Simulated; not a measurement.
Ideal-gas functions of `FBCF` at 400 K and 1 bar, from a frequency run at PBE0-D4/def2-TZVP.

Molar mass 63.84 g/mol, point group Cs (symmetry number 1), electronic degeneracy 1, moments of inertia 28.252, 95.363, 120.523 u Å². Harmonic wavenumbers (cm⁻¹, unscaled): 169, 189, 565, 632, 808, 984, 1110, 1114, 1251, 1347, 1412, 1443, 2609, 3010, 3043.

Use S(trans) = R[1.5 ln M + 2.5 ln T − 1.1517]; rotational temperatures θ = 24.2544 K / I; S(rot) = R[ln(√π/σ · √(T³/θAθBθC)) + 1.5]; for each mode x = 1.438777 ν̃/T, S = R[x/(eˣ − 1) − ln(1 − e⁻ˣ)] and H = RT x/(eˣ − 1); 1 cm⁻¹ = 0.0119627 kJ/mol; R = 8.31446 J/(mol·K).

Task: By hand: the entropy, in J/(mol·K).

Result: Translation 166.8. Rotation: θ = 0.8585, 0.2543, 0.2012 K, giving 104.9. Vibration, mode by mode: 12.58, 11.68, 3.72, 3.07, 1.87, 1.12, 0.78, 0.77, 0.51, 0.39, 0.32, 0.29, 0.01, 0.00, 0.00, in all 37.1. Electronic 0.0. Sum 308.8 J/(mol·K).

Task: By hand: H − E and G − E in kJ/mol, counted from the electronic energy.

Result: Zero-point energy ½ × 19686 × 0.0119627 = 117.7; thermal vibration 8.5; translation, rotation and pV give 4 RT = 13.3. H − E = 139.5 kJ/mol, and G − E = 139.5 − 400 × 308.8/1000 = 16.0 kJ/mol.

Vibration gives 12 % of the entropy. The sum counts one conformer and one mirror image; others add a mixing term.

Wall times of runs on this molecule (7 atoms): PBE0-D4/def2-TZVP relaxation, 16 s; PBE0-D4/def2-TZVP vibrational analysis, 57 s. They ran on 2 threads of Arm Neoverse V1. The hosts were shared, and the program was a development build.
